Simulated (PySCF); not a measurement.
A mixed set of molecules.

All values: wB97X-D/def2-SVPD (PySCF) at GFN2-xTB geometries, gas phase, one conformer each. Core orbitals are frozen in the response; Δα² is half the sum of the squared differences of the principal polarisabilities.

Task: Rank by HOMO energy, highest first.
A. `O[SiH2]C[SiH2][SiH2][SiH3]`
B. `Oc1cccs1`
C. `CN=P(C)(C)C`
D. `FC[C@@H]1CN[Si@@H](F)N1`
E. `CO[SiH2][SiH]([SiH3])[SiH3]`
F. `[SiH3]C[Si@H]([SiH3])O[SiH3]`

Result: C (-7.49 eV), B (-8.06 eV), D (-8.55 eV), F (-9.60 eV), E (-9.82 eV), A (-9.98 eV).

Task: Rank by dipole moment, lowest first.
A. `[OH:1][SiH2:2][CH2:3][SiH2:4][SiH2:5][SiH3:6]` with H–O1–Si2–C3 51°, O1–Si2–C3–Si4 43°, Si2–C3–Si4–Si5 62°, C3–Si4–Si5–Si6 31°
B. `CN=P(C)(C)C`
C. `[Si]([SiH3])([SiH3])(OC)[SiH3]`
D. `[SiH3:1][CH2:2][Si@H:3]([SiH3:4])[O:5][SiH3:6]` with Si1–C2–Si3–Si4 175°, C2–Si3–O5–Si6 -19°
E. `[F:1][CH2:2][C@@H:3]1[CH2:4][NH:5][Si@@H:6]([F:7])[NH:8]1` with F1–C2–C3–C4 54°, C2–C3–C4–N5 -108°, C3–C4–N5–Si6 6°, C4–N5–Si6–F7 -130°, N5–Si6–N8–C3 28°
F. `[CH3:1][O:2][SiH2:3][SiH:4]([SiH3:5])[SiH3:6]` with C1–O2–Si3–Si4 180°, O2–Si3–Si4–Si5 -63°

Result: D (0.70 D), C (1.10 D), F (1.26 D), A (1.62 D), E (3.01 D), B (3.39 D).

Task: Rank by HOMO–LUMO gap, highest first.
A. `Oc1cccs1`
B. `CO[Si]([SiH3])([SiH3])[SiH3]`
C. `O[SiH2]C[SiH2][SiH2][SiH3]`
D. `[SiH3]O[SiH2]C([SiH3])[SiH3]`
E. `FC[C@@H]1CN[Si@@H](F)N1`
F. `[SiH3]C[Si@H]([SiH3])O[SiH3]`

Result: D (11.66 eV), C (11.10 eV), F (10.94 eV), E (10.68 eV), B (9.84 eV), A (9.42 eV).

All values together:

```csv
SMILES,formula,μ (D),HOMO (eV),LUMO (eV),α (Å³),Δα (Å³),electrons,α per electron (Å³)
Oc1cccs1,C4H4OS,0.75,-8.06,1.35,9.82,4.89,52,0.189
O[SiH2]C[SiH2][SiH2][SiH3],CH12OSi4,1.62,-9.98,1.12,18.88,3.87,82,0.230
FC[C@@H]1CN[Si@@H](F)N1,C3H8F2N2Si,3.01,-8.55,2.14,10.55,1.91,72,0.147
[SiH3]C[Si@H]([SiH3])O[SiH3],CH12OSi4,0.70,-9.60,1.34,18.31,5.13,82,0.223
[SiH3]O[SiH2]C([SiH3])[SiH3],CH12OSi4,0.64,-10.17,1.49,17.42,1.78,82,0.212
CO[Si]([SiH3])([SiH3])[SiH3],CH12OSi4,1.10,-9.27,0.58,19.95,3.24,82,0.243
CN=P(C)(C)C,C4H12NP,3.39,-7.49,2.03,12.37,1.94,58,0.213
CO[SiH2][SiH]([SiH3])[SiH3],CH12OSi4,1.26,-9.82,0.92,19.92,4.10,82,0.243
```

Conformers: `[OH:1][c:2]1[cH:3][cH:4][cH:5][s:6]1` with H–O1–C2–C3 180°; `[OH:1][SiH2:2][CH2:3][SiH2:4][SiH2:5][SiH3:6]` with H–O1–Si2–C3 51°, O1–Si2–C3–Si4 43°, Si2–C3–Si4–Si5 62°, C3–Si4–Si5–Si6 31°; `[F:1][CH2:2][C@@H:3]1[CH2:4][NH:5][Si@@H:6]([F:7])[NH:8]1` with F1–C2–C3–C4 54°, C2–C3–C4–N5 -108°, C3–C4–N5–Si6 6°, C4–N5–Si6–F7 -130°, N5–Si6–N8–C3 28°; `[SiH3:1][CH2:2][Si@H:3]([SiH3:4])[O:5][SiH3:6]` with Si1–C2–Si3–Si4 175°, C2–Si3–O5–Si6 -19°; `[SiH3:1][O:2][SiH2:3][CH:4]([SiH3:5])[SiH3:6]` with Si1–O2–Si3–C4 35°, O2–Si3–C4–Si5 -63°; `[CH3:1][O:2][SiH2:3][SiH:4]([SiH3:5])[SiH3:6]` with C1–O2–Si3–Si4 180°, O2–Si3–Si4–Si5 -63°.

Task: How closely does the mean polarisability follow the number of electrons in this set?

Result: The correlation coefficient is 0.87; α per electron runs from 0.147 to 0.243 Å³.

Timing: 8 timed runs behind this (TDDFT wB97X-D/def2-SVPD; inputs of 10 to 18 atoms) took 18 s to 2 min of wall time each (median 69 s), on one thread of various Arm Neoverse and Intel Xeon processors (where recorded). Some hosts were shared, so the times are rough.
